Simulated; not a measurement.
Ionisation ladder of selenium, from Se I to Se V. Each ion is in the ground configuration listed by NIST, and IE = E(next ion) - E(this ion). Calculated with a radial shooting solver on a logarithmic mesh with Libxc functionals: non-relativistic Kohn-Sham, PBE, spin-polarised, spherical densities, point nucleus; open shells are filled with parallel spins first.

| species | configuration | E (hartree) | IE, Delta-SCF (eV) | -e(HOMO) (eV) | HOMO | IE, NIST (eV) | kind | error (eV) |
|---|---|---|---|---|---|---|---|---|
| Se I | [Ar] 3d10 4s2 4p4 | -2401.18352 | 9.554 | 5.646 | 4p down | 9.752 | exp. | -0.198 |
| Se II | [Ar] 3d10 4s2 4p3 | -2400.83241 | 21.311 | 16.416 | 4p up | 21.20 | exp. | +0.115 |
| Se III | [Ar] 3d10 4s2 4p2 | -2400.04924 | 31.605 | 26.344 | 4p up | 31.70 | exp. | -0.092 |
| Se IV | [Ar] 3d10 4s2 4p1 | -2398.88779 | 42.434 | 36.956 | 4p up | 42.947 | exp. | -0.513 |
| Se V | [Ar] 3d10 4s2 | -2397.32836 | 67.095 | 60.787 | 4s | 68.3 | semi-emp. | -1.205 |

Reference values: NIST Atomic Spectra Database (exp. = measured, semi-emp. = semi-empirical, theory = theoretical value adopted there). Errors are taken from the NIST values before rounding. The ionisation energy per charge of the ion left behind rises most, in proportion, at Se V ([Ar] 3d10 4s2), from 10.609 to 13.419 eV. Against the entries that are not theoretical the mean signed error is -0.9 % and the largest -2.0 %. Open shells are spherical and high-spin; term and fine-structure splittings are not resolved.

Timing: 6 timed runs behind this took 0.13 to 3.3 s of wall time each (median 0.16 s), on one thread (processor not recorded).
